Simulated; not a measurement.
Bonds to the group Y in cubic cage (HSiO1.5)7(YSiO1.5). All species are isolated molecules in the gas phase. Each species was relaxed from one start; no search for lower structures was made at this level. Strings in code marks are SMILES.

Calculation: PBE0-D3(BJ)/def2-SVP // PBE-D3(BJ)/def2-SVP run with an electronic-structure code.

| species | HOMO–LUMO gap (eV) | LUMO (eV) | dipole moment (D) |
|---|---|---|---|
| Y = methyl | 9.39 | 0.56 | 1.20 |
| Y = n-butyl | 9.24 | 0.53 | – |
| Y = tert-butyl (cubic cage (HSiO1.5)7(tert-butylSiO1.5)) | 8.73 | 0.52 | 1.04 |
| Y = cyclopentyl (cubic cage (HSiO1.5)7(cyclopentylSiO1.5)) | 9.18 | 0.55 | – |
